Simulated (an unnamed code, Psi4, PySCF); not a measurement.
mesitylene (C$_{9}$H$_{12}$), singlet, at a GFN2-xTB geometry. Base run: HF/STO-3G in PySCF.

Geometry (Å):
```xyz
21

C     -2.4398    -1.5552    -0.0987
C     -1.1771    -0.7486    -0.0346
C     -1.2203     0.6371    -0.0922
C     -0.0573     1.3934    -0.0558
C     -0.1213     2.8913    -0.0920
C      1.1634     0.7409     0.0411
C      1.2341    -0.6438     0.1003
C      2.5614    -1.3372     0.1811
C      0.0567    -1.3768     0.0607
H     -2.3359    -2.4836     0.4585
H     -3.2803    -0.9939     0.3031
H     -2.6675    -1.8083    -1.1350
H     -2.1766     1.1365    -0.1653
H     -0.2147     3.2845     0.9211
H     -0.9825     3.2295    -0.6641
H      0.7814     3.3082    -0.5328
H      2.0752     1.3213     0.0726
H      3.2971    -0.7111     0.6808
H      2.4753    -2.2789     0.7185
H      2.9294    -1.5545    -0.8224
H      0.1010    -2.4564     0.1059
```
Charge 0, spin multiplicity 1.
All else is at PySCF's defaults.

The same geometry, method and basis name were run in the unnamed code and Psi4 and PySCF, at each program's defaults and at the settings that a row names. The base is PySCF at its defaults. Differences at the defaults can come from grids, fitting, cores and function types together.

| code and settings | ΔE vs base (µEh) | basis functions | E (Eh) | SCF cycles | dipole (D) |
|---|---|---|---|---|---|
| PySCF, defaults (exact integrals, spherical functions) | 0.0 | 57 | -343.64224 | 9 | 0.03 |
| Psi4, defaults (density fitting with its default set, spherical functions) | -1050 | 57 | -343.64329 | 7 | 0.03 |
| unnamed code, defaults (factorised integrals, spherical functions) | 75.9 | 57 | -343.64216 | - | - |
| PySCF, density fitting with def2-universal-jkfit | -1050 | 57 | -343.64329 | 9 | 0.03 |
| Psi4, exact integrals, spherical functions | 0.0 | 57 | -343.64224 | 10 | 0.03 |
| unnamed code, high accuracy | 0.0 | 57 | -343.64224 | - | - |
